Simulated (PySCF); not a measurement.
Isomers of [C9H14P]+.

All values: PBE0/pcSseg-1 (PySCF) at GFN2-xTB geometries, gas phase, one conformer each.

(1) Rank by the highest Hirshfeld charge on any atom, lowest value first.
A. `[CH:1]#[C:2][P@H+:3]([CH2:4][CH:5]=[CH2:6])[CH:7]1[CH2:8][CH2:9][CH2:10]1` (charge +1) with C2–P3–C4–C5 -63°, P3–C4–C5–C6 -111°, C2–P3–C7–C8 -164°, P3–C7–C8–C9 103°, C7–C8–C9–C10 11°, C8–C9–C10–C7 -11°, P3–C7–C10–C9 -103°
B. `[CH:1]1=[CH:2][P@@H+:3]([C:4]2=[CH:5][CH2:6][CH2:7][CH2:8]2)[CH2:9][CH2:10]1` (charge +1) with C2–P3–C4–C5 -130°, C1–C2–P3–C4 -128°, C4–C5–C6–C7 -10°, C5–C6–C7–C8 15°, C6–C7–C8–C4 -15°
C. `[CH:1]#[C:2][CH2:3][P@+:4]([CH3:5])([C:6]#[C:7][CH3:8])[CH2:9][CH3:10]` (charge +1) with C2–C3–P4–C5 -63°, C3–P4–C9–C10 59°
D. `[CH:1]1=[CH:2][CH2:3][PH+:4]([C:5]2=[CH:6][CH2:7][CH2:8][CH2:9]2)[CH2:10]1` (charge +1) with C3–P4–C5–C6 128°, C1–C2–C3–P4 10°, C2–C3–P4–C5 106°, C5–C6–C7–C8 -11°, C6–C7–C8–C9 17°

(2) Rank by the highest IAO charge on any atom, highest value first.
A. `[CH:1]#[C:2][P@H+:3]([CH2:4][CH:5]=[CH2:6])[CH:7]1[CH2:8][CH2:9][CH2:10]1` (charge +1) with C2–P3–C4–C5 -63°, P3–C4–C5–C6 -111°, C2–P3–C7–C8 -164°, P3–C7–C8–C9 103°, C7–C8–C9–C10 11°, C8–C9–C10–C7 -11°, P3–C7–C10–C9 -103°
B. `[CH:1]#[C:2][CH2:3][P@+:4]([CH3:5])([C:6]#[C:7][CH3:8])[CH2:9][CH3:10]` (charge +1) with C2–C3–P4–C5 -63°, C3–P4–C9–C10 59°
C. `[CH3:1]/[CH:2]=[CH:3]\[P+:4]1([CH3:5])[CH:6]=[CH:7][CH2:8][CH:9]=[CH:10]1` (charge +1) with C2–C3–P4–C5 -178°
D. `[CH:1]1=[CH:2][CH2:3][PH+:4]([C:5]2=[CH:6][CH2:7][CH2:8][CH2:9]2)[CH2:10]1` (charge +1) with C3–P4–C5–C6 128°, C1–C2–C3–P4 10°, C2–C3–P4–C5 106°, C5–C6–C7–C8 -11°, C6–C7–C8–C9 17°
E. `[CH2:1]=[CH:2][C@@H:3]1[CH2:4][P@@H+:5]([CH:6]=[CH2:7])[C@@H:8]1[CH:9]=[CH2:10]` (charge +1) with C1–C2–C3–C4 -128°, C4–P5–C6–C7 -131°, P5–C8–C9–C10 20°, C2–C3–C4–P5 -95°, C3–C4–P5–C6 -138°, C4–P5–C8–C9 141°, C2–C3–C8–P5 95°

(3) Rank by the lowest Hirshfeld charge on any atom, lowest value first.
A. `[CH2:1]=[CH:2][C@@H:3]1[CH2:4][P@@H+:5]([CH:6]=[CH2:7])[C@@H:8]1[CH:9]=[CH2:10]` (charge +1) with C1–C2–C3–C4 -128°, C4–P5–C6–C7 -131°, P5–C8–C9–C10 20°, C2–C3–C4–P5 -95°, C3–C4–P5–C6 -138°, C4–P5–C8–C9 141°, C2–C3–C8–P5 95°
B. `[CH2:1]=[CH:2][C@@H:3]1[CH2:4][CH2:5][P@@+:6]1([CH3:7])[C:8]#[C:9][CH3:10]` (charge +1) with C1–C2–C3–C4 144°, C2–C3–C4–C5 -142°, C3–C4–C5–P6 19°, C4–C5–P6–C7 97°, C2–C3–P6–C5 139°
C. `[CH3:1][PH+:2]([CH3:3])[CH2:4][c:5]1[cH:6][cH:7][cH:8][cH:9][cH:10]1` (charge +1) with C1–P2–C4–C5 177°, P2–C4–C5–C6 104°
D. `[CH:1]#[C:2][P@@+:3]([CH:4]=[CH2:5])([CH2:6][CH3:7])[CH:8]1[CH2:9][CH2:10]1` (charge +1) with C2–P3–C4–C5 -8°, C2–P3–C6–C7 62°, C2–P3–C8–C9 93°

Results:

(1) B (+0.449 e), D (+0.468 e), A (+0.480 e), C (+0.492 e).

(2) B (+1.256 e), C (+1.213 e), A (+1.098 e), D (+1.052 e), E (+1.010 e).

(3) B (-0.134 e), C (-0.121 e), D (-0.100 e), A (-0.078 e).

All values together:

| SMILES | HOMO (eV) | LUMO (eV) | lowest IAO charge (e) | highest IAO charge (e) | lowest Hirshfeld charge (e) | highest Hirshfeld charge (e) |
| --- | --- | --- | --- | --- | --- | --- |
| C[PH+](C)Cc1ccccc1 | -10.81 | -4.14 | -0.645 (C) | +1.086 (P) | -0.121 (C) | +0.482 (P) |
| C=C[C@@H]1C[P@@H+](C=C)[C@@H]1C=C | -11.25 | -5.81 | -0.455 (C) | +1.010 (P) | -0.078 (C) | +0.454 (P) |
| C=C[C@@H]1CC[P@@+]1(C)C#CC | -11.36 | -5.18 | -0.629 (C) | +1.202 (P) | -0.134 (C) | +0.479 (P) |
| C=CC1=C(C)C(C)=C[P@@H+]1C | -10.58 | -6.44 | -0.630 (C) | +1.063 (P) | -0.114 (C) | +0.455 (P) |
| C#C[P@@+](C=C)(CC)C1CC1 | -12.70 | -5.24 | -0.455 (C) | +1.245 (P) | -0.100 (C) | +0.483 (P) |
| C=C[P+]1(CC)C=CCC=C1 | -12.12 | -5.20 | -0.461 (C) | +1.203 (P) | -0.105 (C) | +0.456 (P) |
| C1=CC[PH+](C2=CCCC2)C1 | -11.53 | -5.05 | -0.475 (C) | +1.052 (P) | -0.081 (C) | +0.468 (P) |
| C1=C[P@@H+](C2=CCCC2)CC1 | -11.45 | -5.04 | -0.473 (C) | +1.061 (P) | -0.086 (C) | +0.449 (P) |
| C#CC[P@+](C)(C#CC)CC | -11.79 | -4.57 | -0.637 (C) | +1.256 (P) | -0.131 (C) | +0.492 (P) |
| C#C[P@H+](CC=C)C1CCC1 | -11.70 | -5.08 | -0.456 (C) | +1.098 (P) | -0.091 (C) | +0.480 (P) |
| C/C=C\[P+]1(C)C=CCC=C1 | -11.92 | -5.00 | -0.639 (C) | +1.213 (P) | -0.129 (C) | +0.457 (P) |
| C=CC1=C(C=C)[P@H+](C)CC1 | -10.51 | -5.80 | -0.641 (C) | +1.051 (P) | -0.121 (C) | +0.460 (P) |

Conformers: `[CH3:1][PH+:2]([CH3:3])[CH2:4][c:5]1[cH:6][cH:7][cH:8][cH:9][cH:10]1` (charge +1) with C1–P2–C4–C5 177°, P2–C4–C5–C6 104°; `[CH2:1]=[CH:2][C@@H:3]1[CH2:4][P@@H+:5]([CH:6]=[CH2:7])[C@@H:8]1[CH:9]=[CH2:10]` (charge +1) with C1–C2–C3–C4 -128°, C4–P5–C6–C7 -131°, P5–C8–C9–C10 20°, C2–C3–C4–P5 -95°, C3–C4–P5–C6 -138°, C4–P5–C8–C9 141°, C2–C3–C8–P5 95°; `[CH2:1]=[CH:2][C@@H:3]1[CH2:4][CH2:5][P@@+:6]1([CH3:7])[C:8]#[C:9][CH3:10]` (charge +1) with C1–C2–C3–C4 144°, C2–C3–C4–C5 -142°, C3–C4–C5–P6 19°, C4–C5–P6–C7 97°, C2–C3–P6–C5 139°; `[CH2:1]=[CH:2][C:3]1=[C:4]([CH3:5])[C:6]([CH3:7])=[CH:8][P@@H+:9]1[CH3:10]` (charge +1) with C1–C2–C3–C4 -170°; `[CH:1]#[C:2][P@@+:3]([CH:4]=[CH2:5])([CH2:6][CH3:7])[CH:8]1[CH2:9][CH2:10]1` (charge +1) with C2–P3–C4–C5 -8°, C2–P3–C6–C7 62°, C2–P3–C8–C9 93°; `[CH2:1]=[CH:2][P+:3]1([CH2:4][CH3:5])[CH:6]=[CH:7][CH2:8][CH:9]=[CH:10]1` (charge +1) with C1–C2–P3–C4 180°, C2–P3–C4–C5 180°; `[CH:1]1=[CH:2][CH2:3][PH+:4]([C:5]2=[CH:6][CH2:7][CH2:8][CH2:9]2)[CH2:10]1` (charge +1) with C3–P4–C5–C6 128°, C1–C2–C3–P4 10°, C2–C3–P4–C5 106°, C5–C6–C7–C8 -11°, C6–C7–C8–C9 17°; `[CH:1]1=[CH:2][P@@H+:3]([C:4]2=[CH:5][CH2:6][CH2:7][CH2:8]2)[CH2:9][CH2:10]1` (charge +1) with C2–P3–C4–C5 -130°, C1–C2–P3–C4 -128°, C4–C5–C6–C7 -10°, C5–C6–C7–C8 15°, C6–C7–C8–C4 -15°; `[CH:1]#[C:2][CH2:3][P@+:4]([CH3:5])([C:6]#[C:7][CH3:8])[CH2:9][CH3:10]` (charge +1) with C2–C3–P4–C5 -63°, C3–P4–C9–C10 59°; `[CH:1]#[C:2][P@H+:3]([CH2:4][CH:5]=[CH2:6])[CH:7]1[CH2:8][CH2:9][CH2:10]1` (charge +1) with C2–P3–C4–C5 -63°, P3–C4–C5–C6 -111°, C2–P3–C7–C8 -164°, P3–C7–C8–C9 103°, C7–C8–C9–C10 11°, C8–C9–C10–C7 -11°, P3–C7–C10–C9 -103°; `[CH3:1]/[CH:2]=[CH:3]\[P+:4]1([CH3:5])[CH:6]=[CH:7][CH2:8][CH:9]=[CH:10]1` (charge +1) with C2–C3–P4–C5 -178°; `[CH2:1]=[CH:2][C:3]1=[C:4]([CH:5]=[CH2:6])[P@H+:7]([CH3:8])[CH2:9][CH2:10]1` (charge +1) with C1–C2–C3–C4 174°, C3–C4–C5–C6 178°, C3–C4–P7–C8 108°, C4–P7–C9–C10 17°, P7–C9–C10–C3 -19°, C2–C3–C10–C9 -168°.

Cost: 12 timed runs behind this (PBE0/pcSseg-1 NMR shielding; inputs of 24 atoms) needed 50 s to 2.8 min of wall time each (median 70 s), on one thread of Arm Neoverse V1 or Arm Neoverse V2 (where recorded). Some hosts were shared with other jobs, which can slow a run.
